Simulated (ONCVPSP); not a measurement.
## Building the ONCV potential for tin (Sn) (PBE, scalar-relativistic).

ONCVPSP 4.0.1 was run on this input:

```
# ATOM AND REFERENCE CONFIGURATION
# atsym  z   nc   nv     iexc    psfile
  Sn 50.00    8    3        4      upf
#
#   n    l    f
    1    0    2.00
    2    0    2.00
    2    1    6.00
    3    0    2.00
    3    1    6.00
    3    2   10.00
    4    0    2.00
    4    1    6.00
    4    2   10.00
    5    0    2.00
    5    1    2.00
#
# PSEUDOPOTENTIAL AND OPTIMIZATION
# lmax
    2
#
#   l,   rc,      ep,       ncon, nbas, qcut
    0    1.60    0.00    4    7    4.40
    1    2.40    0.00    4    8    3.90
    2    1.25    0.00    3    8   13.00
#
# LOCAL POTENTIAL
# lloc, lpopt,  rc(5),   dvloc0
    4    5    0.80    0.00
#
# VANDERBILT-KLEINMAN-BYLANDER PROJECTORs
# l, nproj, debl
    0    2    0.40
    1    2    2.20
    2    1    0.50
#
# MODEL CORE CHARGE
# icmod, fcfact, rcfact
    1    0.65    0.00
#
# LOG DERIVATIVE ANALYSIS
# epsh1, epsh2, depsh
   -2.00    5.00    0.02
#
# OUTPUT GRID
# rlmax, drl
    6.00    0.01
#
# TEST CONFIGURATIONS
# ncnf
    4
# nvcnf
#   n    l    f
    3
    4    2   10.00
    5    0    2.00
    5    1    1.00
#
    3
    4    2   10.00
    5    0    2.00
    5    1    0.00
#
    3
    4    2   10.00
    5    0    1.00
    5    1    0.00
#
    3
    4    2   10.00
    5    0    0.00
    5    1    4.00
#
```

Command:

```bash
oncvpsp.x < Sn.dat > Sn.out
```

Resulting log (shortened: citation, most of the input echo, consistency checks and plot data are left out):

```
ONCVPSP  (Optimized Norm-Conservinng Vanderbilt PSeudopotential)
scalar-relativistic version 4.0.1

#   n    l    f        energy (Ha)
    1    0    2.00    -1.0662547E+03
    2    0    2.00    -1.6096598E+02
    2    1    6.00    -1.4449653E+02
    3    0    2.00    -3.1062333E+01
    3    1    6.00    -2.5680795E+01
    3    2   10.00    -1.7397997E+01
    4    0    2.00    -4.9218508E+00
    4    1    6.00    -3.2964217E+00
    4    2   10.00    -9.4956597E-01
    5    0    2.00    -3.8767815E-01
    5    1    2.00    -1.3576403E-01

Reference configufation results
  iterations    25
  all-electron total energy (Ha)   -6.17720227D+03

Begin loop to  construct optimized pseudo wave functions
and semi-local pseudopoentials for all angular momenta

   Wellstate for l =  0  n =  6
     eigenvalue =   0.0123
     asymptotic potential =   0.5123
     half-point radius = 17.1943

Calculating optimized projector #   1

 for l=   0

    Fraction of norm inside rc  0.157553
    Optimizing pswf for qcut=   4.40 a_B^-1,  ecut=   9.69 Ha

optimize: ERROR ps0norm > uunorm, code will stop
```

The run stopped because the continuity conditions at rc already need more norm inside rc than the all-electron wave has, so norm conservation cannot be met.

The run took about 0.22 s on one core of a shared server CPU.
